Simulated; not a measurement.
Reactions of CH8O2Si2, SMILES `C[SiH](O)O[SiH3]`.

Computed with an electronic-structure code on PBE0-D4/def2-TZVP structures; ΔE is electronic, products minus reactants. CBS: MP2 limit from def2 TZ/QZ plus the TZ coupled-cluster correction, frozen cores. This one scheme is used for every species. DFT in def2-TZVPP. For Ge, Se outer-core shells are correlated without core-valence functions, which leaves a few kJ/mol of doubt a bond. Scalar relativity is left out up to krypton. One conformer a species, not always the lowest.

```tsv
reaction	MP2/CBS(def2) (kJ/mol)	PBE0-D4 (kJ/mol)	r2SCAN-D4 (kJ/mol)	CCSD(T)/CBS(def2) (kJ/mol)
`C[SiH](O)O[SiH3]` + H₂ → `C[SiH2]O[SiH3]` + H₂O	98	89	100	93
`C[SiH](O)O[SiH3]` + PH₃ → `C[SiH](O)P` + `O[SiH3]`	112	100	109	113
`C[SiH](O)O[SiH3]` + `O[SiH](F)[SeH]` → `F[SiH]([SeH])O[SiH3]` + `C[SiH](O)O`	1	3	4	2
`C[SiH](O)O[SiH3]` + `OBCO` → `OCBO[SiH3]` + `C[SiH](O)O`	28	30	30	28
`C[SiH](O)O[SiH3]` + CH₄ → `C[SiH](C)O[SiH3]` + H₂O	112	107	116	111
`C[SiH](O)O[SiH3]` + `N[CH2][GeH2][OH]` → `C[SiH](O)[GeH2][OH]` + `NCO[SiH3]`	181	150	158	172
`C[SiH](O)O[SiH3]` + H₂O → `C[SiH](O)O` + `O[SiH3]`	21	17	16	21
`C[SiH](O)O[SiH3]` + H–F → `C[SiH](O)F` + `O[SiH3]`	-22	-25	-30	-23
```

Largest T1 diagnostic: 0.013, for PH₃.

Wall times of runs on species here: PBE0-D4/def2-TZVP vibrational analysis (15 runs), 0.15 s to 6.1 min each. They ran on 2 to 4 threads of various Arm Neoverse and Intel Xeon processors (where recorded). Some shared hosts; development build.
